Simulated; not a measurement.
The tin ion Sn18+, 32 electrons, occupied as [Ar] 3d10 4s2 4p2. Method: scalar-relativistic Kohn-Sham, BLYP, spin-polarised, spherical densities, point nucleus; open shells are filled with parallel spins first (spin-orbit coupling, left out, can overturn this in heavy ions); computed with a radial shooting solver on a logarithmic mesh with Libxc functionals.

Unscreened Slater integrals over Kohn-Sham orbitals (cm^-1). They are taken over the spin-up orbitals.

integral,value
"F0(4p,4p)",261110
"F2(4p,4p)",137860
"F0(4p,4s)",265430
"G1(4p,4s)",181260
"F0(4p,3d)",332210
"F2(4p,3d)",90988
"G1(4p,3d)",30137
"G3(4p,3d)",29944
"F0(4p,3p)",328200
"F2(4p,3p)",96116
"G0(4p,3p)",25791
"G2(4p,3p)",31188
"F0(4s,4s)",270110
"F0(4s,3d)",340220
"G2(4s,3d)",31271
"F0(4s,3p)",336120
"G1(4s,3p)",32004
"F0(3d,3d)",645650
"F2(3d,3d)",324220
"F4(3d,3d)",207430
"F0(3d,3p)",612050
"F2(3d,3p)",296010
"G1(3d,3p)",335800
"G3(3d,3p)",217290
"F0(3p,3p)",592020
"F2(3p,3p)",298360

Derived for the open shells (J is the average intra-shell exchange parameter used in DFT+U). 4p: J = F2/5 = 27570 cm^-1.

Run time: the calculation behind this needed 0.16 s on one thread (processor not recorded).
